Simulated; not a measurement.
Consider the silylene loss: `[CH3][Ga]([SiH3])[Cl]` → `[CH3][GaH][Cl]` + `[SiH2]`.

Computed with an electronic-structure code on PBE0-D4/def2-TZVP structures; ΔE is electronic, products minus reactants. CCSD(T)/CBS adds triple-zeta CCSD(T) − MP2 to the extrapolated MP2 energy (def2 sets, frozen cores). This one scheme is used for every species. DFT in def2-TZVPP. B3LYP here is the variant with VWN-RPA as its local correlation; programs differ in this. HSE06 is defined as in plane-wave codes. For Ga outer-core shells are correlated without core-valence functions, which leaves a few kJ/mol of doubt a bond. Scalar relativity is left out up to krypton.

`[CH3][Ga]([SiH3])[Cl]`:

```xyz
10

C     1.101    0.705   -1.505
Ga   -0.334   -0.205   -0.528
Si   -0.722   -0.468    1.835
Cl   -1.831   -1.138   -1.791
H     2.066    0.258   -1.255
H     1.143    1.758   -1.217
H     0.941    0.633   -2.581
H    -1.955   -1.250    2.105
H    -0.847    0.870    2.477
H     0.438   -1.162    2.462
```

`[CH3][GaH][Cl]`:

```xyz
7

C     0.959    0.007   -0.009
Ga   -0.984    0.197   -0.020
Cl   -2.121   -1.623    0.228
H     1.383    0.418   -0.929
H     1.246   -1.040    0.081
H     1.384    0.567    0.827
H    -1.868    1.473   -0.178
```

`[SiH2]`:

Cartesian coordinates in Å:
```
Si 0.463 0.442 -0.310
H -0.967 0.581 0.200
H 0.504 -1.024 0.110
```

```tsv
level	ΔE (kJ/mol)	difference from CCSD(T)/CBS
LDA (SPW92)	291.6	33.4
PBE-D4	270.5	12.3
revPBE-D4	263.0	4.8
r2SCAN-D4	279.6	21.4
B97M-V	249.0	-9.2
PBE0-D4	275.1	16.9
B3LYP-D4	255.7	-2.5
r2SCANh-D4	279.6	21.4
r2SCAN0-D4	279.8	21.6
HSE06-D4	275.1	16.9
BHLYP-D4	262.0	3.8
CAM-B3LYP-D4	258.0	-0.2
ωB97X-V	265.4	7.2
ωB97M-V	249.4	-8.8
B2PLYP	252.3	-5.9
PBE-QIDH	274.0	15.8
PBE	263.1	4.9
revPBE	249.0	-9.2
BLYP	233.7	-24.5
r2SCAN	277.5	19.3
PBE0	268.4	10.2
r2SCANh	277.3	19.1
r2SCAN0	277.2	19.0
HSE06	268.5	10.3
BHLYP	250.0	-8.2
CAM-B3LYP	250.7	-7.5
LC-ωPBE	272.7	14.5
HF/def2-SVP	228.0	-30.2
MP2/def2-SVP	257.8	-0.4
CCSD/def2-SVP	237.5	-20.7
CCSD(T)/def2-SVP	241.5	-16.7
MP2/def2-TZVPP	266.9	8.7
SCS-MP2/def2-TZVPP	254.1	-4.1
CCSD(T)/def2-TZVPP	251.2	-7.0
HF/def2-QZVPP	229.9	-28.3
MP2/def2-QZVPP	270.7	12.5
SCS-MP2/def2-QZVPP	257.8	-0.4
HF/CBS(def2)	229.8	-28.4
MP2/CBS(def2)	273.9	15.7
CCSD/CBS(def2)	252.9	-5.3
CCSD(T)/CBS	258.2	0
```

Largest T1 diagnostic among the species: 0.014.

The D4 term adds +12.0 kJ/mol with B3LYP and +6.7 kJ/mol with PBE0; it sums over pairs of atoms, weighted by their polarisabilities, and B3LYP, whose exchange is more repulsive, gets the larger term. Leaving LDA and LC-ωPBE aside and taking each functional with its dispersion term where it has one, the values, not all of them listed here, spread over 31.5 kJ/mol, from BLYP-D4 to r2SCAN0-D4. LDA lies +28.5 kJ/mol from PBE without D4.

CCSD(T)/CBS has its own doubt, a few kJ/mol and more with outer-core shells, so smaller differences from it don't rank the levels.

Wall times of runs on species here (3 to 10 atoms): BLYP-D4/def2-TZVPP single point (3 runs), 0.25 to 1.9 s each; LC-wPBE/def2-TZVPP single point (2 runs), 2.3 to 2.4 s each; CAM-B3LYP-D4/def2-TZVPP single point (3 runs), 0.3 to 3.2 s each; r2SCAN0-D4/def2-TZVPP single point (3 runs), 0.5 to 4.8 s each; wB97M-V/def2-TZVPP single point (3 runs), 0.85 to 11 s each; PBE0-D4/def2-TZVP vibrational analysis (3 runs), 0.9 s to 1.7 min each. They ran on 2 to 4 threads of Intel Xeon Platinum 8581C (where recorded). Some hosts were shared, so the times are rough. The program was a development build.
